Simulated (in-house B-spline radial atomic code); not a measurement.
RPA and G0W0 for Po5+, [Xe] 4f14 5d10 6s1, highest spin, as one setting changes: the share of exact exchange in the PBE hybrid start. A dash marks a level of low quasi-particle weight. Computed with an all-electron radial atomic-structure program (B-spline basis): all electrons, scalar-relativistic (spin-free one-electron X2C), finite nucleus, each spin shell either full or empty, empty states to l = 9 with an (l + 1/2)⁻⁴ tail; G0W0 by contour deformation at full frequency.

Without the two-electron picture change, the correlation of inner shells comes somewhat too large for so heavy an element.

| share of exact exchange in the PBE hybrid start | mean-field level (eV) | G0W0 level (eV) | RPA correlation (Eh) |
| --- | --- | --- | --- |
| 0 | -65.99 | 6s up -71.88 | -7.2157 |
| 0.1 | -66.43 | 6s up -71.82 | -7.1698 |
| 0.2 | ? | ? | ? |
| 0.3 | ? | ? | ? |
| 0.4 | -67.72 | 6s up -71.65 | -7.0381 |
| 0.5 | -68.15 | 6s up -71.60 | -6.9961 |
| 0.6 | -68.58 | 6s up -71.54 | -6.9549 |
| 0.7 | -69.01 | 6s up -71.49 | -6.9145 |
| 0.8 | -69.43 | 6s up -71.43 | -6.8749 |
| 0.9 | -69.85 | 6s up -71.38 | -6.8361 |
| 1 | -70.27 | 6s up -71.33 | -6.798 |

Q: What belongs in the row for 0.2?

A: mean-field level (eV): -66.86; G0W0 level (eV): 6s up -71.77; RPA correlation (Eh): -7.125.

Q: What belongs in the row for 0.3?

A: mean-field level (eV): -67.29; G0W0 level (eV): 6s up -71.71; RPA correlation (Eh): -7.0811.

Run times: 10 timed runs behind this took 22 to 24 s of wall time each (median 23 s), on one thread (processor not recorded).
